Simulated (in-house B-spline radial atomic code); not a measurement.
Orbital energies and mean radii along the 45-electron series, configuration [Kr] 4d9. The effective charge is n√(-2ε), a non-relativistic measure. Computed with a radial B-spline atomic code at the basis-set limit: Dirac-Hartree-Fock, average of the configuration, finite nuclei.

```json
{"ion": "Rn41+", "Z": "86", "energy of 3p3/2 (Eh)": "-196.57", "mean radius of 3p3/2 (bohr)": "0.16839", "energy of 3d3/2 (Eh)": "-177.74", "mean radius of 3d3/2 (bohr)": "0.14604", "energy of 4p3/2 (Eh)": "-87.106", "mean radius of 4p3/2 (bohr)": "0.35637", "energy of 3d5/2 (Eh)": "-172.86", "mean radius of 3d5/2 (bohr)": "0.15092", "effective charge of 3p3/2": "59.484"}
{"ion": "Fr42+", "Z": "87", "energy of 3p3/2 (Eh)": "?", "mean radius of 3p3/2 (bohr)": "?", "energy of 3d3/2 (Eh)": "?", "mean radius of 3d3/2 (bohr)": "?", "energy of 4p3/2 (Eh)": "?", "mean radius of 4p3/2 (bohr)": "?", "energy of 3d5/2 (Eh)": "?", "mean radius of 3d5/2 (bohr)": "?", "effective charge of 3p3/2": "?"}
{"ion": "Ra43+", "Z": "88", "energy of 3p3/2 (Eh)": "?", "mean radius of 3p3/2 (bohr)": "?", "energy of 3d3/2 (Eh)": "?", "mean radius of 3d3/2 (bohr)": "?", "energy of 4p3/2 (Eh)": "?", "mean radius of 4p3/2 (bohr)": "?", "energy of 3d5/2 (Eh)": "?", "mean radius of 3d5/2 (bohr)": "?", "effective charge of 3p3/2": "?"}
{"ion": "Ac44+", "Z": "89", "energy of 3p3/2 (Eh)": "-217.56", "mean radius of 3p3/2 (bohr)": "0.16127", "energy of 3d3/2 (Eh)": "-197.75", "mean radius of 3d3/2 (bohr)": "0.13955", "energy of 4p3/2 (Eh)": "-97.789", "mean radius of 4p3/2 (bohr)": "0.33922", "energy of 3d5/2 (Eh)": "-192.01", "mean radius of 3d5/2 (bohr)": "0.14458", "effective charge of 3p3/2": "62.578"}
{"ion": "Th45+", "Z": "90", "energy of 3p3/2 (Eh)": "-224.8", "mean radius of 3p3/2 (bohr)": "0.15902", "energy of 3d3/2 (Eh)": "-204.67", "mean radius of 3d3/2 (bohr)": "0.1375", "energy of 4p3/2 (Eh)": "-101.49", "mean radius of 4p3/2 (bohr)": "0.33385", "energy of 3d5/2 (Eh)": "-198.61", "mean radius of 3d5/2 (bohr)": "0.14257", "effective charge of 3p3/2": "63.612"}
{"ion": "Pa46+", "Z": "91", "energy of 3p3/2 (Eh)": "-232.17", "mean radius of 3p3/2 (bohr)": "0.15682", "energy of 3d3/2 (Eh)": "-211.71", "mean radius of 3d3/2 (bohr)": "0.1355", "energy of 4p3/2 (Eh)": "-105.26", "mean radius of 4p3/2 (bohr)": "0.32863", "energy of 3d5/2 (Eh)": "-205.33", "mean radius of 3d5/2 (bohr)": "0.14062", "effective charge of 3p3/2": "64.646"}
{"ion": "U47+", "Z": "92", "energy of 3p3/2 (Eh)": "?", "mean radius of 3p3/2 (bohr)": "?", "energy of 3d3/2 (Eh)": "?", "mean radius of 3d3/2 (bohr)": "?", "energy of 4p3/2 (Eh)": "?", "mean radius of 4p3/2 (bohr)": "?", "energy of 3d5/2 (Eh)": "?", "mean radius of 3d5/2 (bohr)": "?", "effective charge of 3p3/2": "?"}
{"ion": "Np48+", "Z": "93", "energy of 3p3/2 (Eh)": "-247.28", "mean radius of 3p3/2 (bohr)": "0.15259", "energy of 3d3/2 (Eh)": "-226.16", "mean radius of 3d3/2 (bohr)": "0.13166", "energy of 4p3/2 (Eh)": "-113", "mean radius of 4p3/2 (bohr)": "0.31865", "energy of 3d5/2 (Eh)": "-219.08", "mean radius of 3d5/2 (bohr)": "0.13688", "effective charge of 3p3/2": "66.716"}
{"ion": "Pu49+", "Z": "94", "energy of 3p3/2 (Eh)": "-255.03", "mean radius of 3p3/2 (bohr)": "0.15054", "energy of 3d3/2 (Eh)": "-233.57", "mean radius of 3d3/2 (bohr)": "0.12981", "energy of 4p3/2 (Eh)": "-116.98", "mean radius of 4p3/2 (bohr)": "0.31387", "energy of 3d5/2 (Eh)": "-226.13", "mean radius of 3d5/2 (bohr)": "0.13508", "effective charge of 3p3/2": "67.753"}
{"ion": "Am50+", "Z": "95", "energy of 3p3/2 (Eh)": "-262.9", "mean radius of 3p3/2 (bohr)": "0.14855", "energy of 3d3/2 (Eh)": "-241.11", "mean radius of 3d3/2 (bohr)": "0.12801", "energy of 4p3/2 (Eh)": "-121.02", "mean radius of 4p3/2 (bohr)": "0.30922", "energy of 3d5/2 (Eh)": "-233.28", "mean radius of 3d5/2 (bohr)": "0.13332", "effective charge of 3p3/2": "68.791"}
{"ion": "Cm51+", "Z": "96", "energy of 3p3/2 (Eh)": "-270.89", "mean radius of 3p3/2 (bohr)": "0.1466", "energy of 3d3/2 (Eh)": "-248.77", "mean radius of 3d3/2 (bohr)": "0.12625", "energy of 4p3/2 (Eh)": "-125.14", "mean radius of 4p3/2 (bohr)": "0.3047", "energy of 3d5/2 (Eh)": "-240.55", "mean radius of 3d5/2 (bohr)": "0.13161", "effective charge of 3p3/2": "69.829"}
```

Question: Fill in the row of Fr42+.

Answer: energy of 3p3/2 (Eh): -203.44; mean radius of 3p3/2 (bohr): 0.16596; energy of 3d3/2 (Eh): -184.29; mean radius of 3d3/2 (bohr): 0.14381; energy of 4p3/2 (Eh): -90.598; mean radius of 4p3/2 (bohr): 0.35047; energy of 3d5/2 (Eh): -179.13; mean radius of 3d5/2 (bohr): 0.14875; effective charge of 3p3/2: 60.515.

Question: Fill in the row of Ra43+.

Answer: energy of 3p3/2 (Eh): -210.44; mean radius of 3p3/2 (bohr): 0.16359; energy of 3d3/2 (Eh): -190.96; mean radius of 3d3/2 (bohr): 0.14165; energy of 4p3/2 (Eh): -94.159; mean radius of 4p3/2 (bohr): 0.34476; energy of 3d5/2 (Eh): -185.52; mean radius of 3d5/2 (bohr): 0.14663; effective charge of 3p3/2: 61.546.

Question: Fill in the row of U47+.

Answer: energy of 3p3/2 (Eh): -239.66; mean radius of 3p3/2 (bohr): 0.15468; energy of 3d3/2 (Eh): -218.87; mean radius of 3d3/2 (bohr): 0.13356; energy of 4p3/2 (Eh): -109.09; mean radius of 4p3/2 (bohr): 0.32357; energy of 3d5/2 (Eh): -212.15; mean radius of 3d5/2 (bohr): 0.13873; effective charge of 3p3/2: 65.681.

Question: How does the screening of 3p3/2 change?

Answer: Z less the effective charge goes from 26.52 at Z = 86 to 26.17 at Z = 96; as the effective charge is taken from the energy by the non-relativistic formula, relativistic binding enters this too.

Timing: 11 timed runs behind this needed 0.44 to 1.1 s of wall time each (median 0.71 s), on one thread (processor not recorded).
